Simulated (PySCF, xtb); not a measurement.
In(F)2(Cl)(HOMe) (CH4ClF2InO), SMILES CO.[F][In]([Cl])[F] (of its parts, which are bonded in the computed structure), neutral, multiplicity 1.

xtb 6.7.1 with GFN2-xTB at its own geometry gives an orbital gap of 3.31 eV and a dipole moment of 3.91 D.

Geometry optimised at PBE0-D3(BJ)/def2-SVP. The structure was generated by enumeration; whether it is a known compound was not checked. The def2 effective core potentials stand for the cores of In; spin–orbit coupling is left out.

What does PBE/def2-TZVP run with PySCF give? (The exact figures need the calculation; the answer reports its results.)

gap 4.57 eV (levels -7.76 and -3.19 eV), dipole 3.75 D.
